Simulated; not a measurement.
Values are calculated unless marked as measured or tabulated.
Lr30+, configuration [Xe] 4f14 5d5. Code: a radial shooting solver on a logarithmic mesh with Libxc functionals. Model: Dirac Kohn-Sham, BLYP, spin-unpolarised, spherical densities, finite nucleus; open shells fill j = l - 1/2 first; Fermi nuclear charge, rms radius 5.95 fm (estimated from 0.836 A^(1/3) + 0.57 fm).

Normalised radial functions P(r) = r R(r) (large component), r in bohr:

r	5s1/2
0.001598	0.2948
0.001816	0.3108
0.002081	0.3268
0.002365	0.3405
0.002709	0.3530
0.003079	0.3620
0.003528	0.3676
0.004009	0.3681
0.004593	0.3624
0.005221	0.3499
0.005934	0.3291
0.006798	0.2965
0.007726	0.2548
0.008852	0.1976
0.01006	0.1313
0.01153	0.0479
0.0131	-0.0416
0.01501	-0.1453
0.01706	-0.2464
0.01939	-0.3448
0.02221	-0.4372
0.02525	-0.5023
0.02892	-0.5354
0.03287	-0.5212
0.03766	-0.4476
0.0428	-0.3187
0.04904	-0.1222
0.05574	0.1042
0.06335	0.3445
0.07258	0.5735
0.08249	0.7174
0.0945	0.7448
0.1074	0.6212
0.1231	0.3277
0.1399	-0.0641
0.1602	-0.5181
0.1821	-0.8727
0.207	-1.0487
0.2371	-0.9557
0.2695	-0.5896
0.3088	0.0245
0.3509	0.6817
0.4021	1.2901
0.457	1.6438
0.5236	1.7183
0.595	1.5306
0.6763	1.1856
0.7748	0.7760
0.8806	0.4482
1.009	0.2106
1.147	0.0867
1.314	0.0275
1.493	0.0075
1.711	0.0014
1.944	0.0002

5s1/2: eigenvalue -1290.1 eV, 4 radial nodes at r = 0.0124, 0.0527, 0.137, 0.307 bohr, <r> = 0.514 bohr, 90 % of the charge inside 0.719 bohr.

The calculation behind this needed 0.15 s on one thread (processor not recorded).
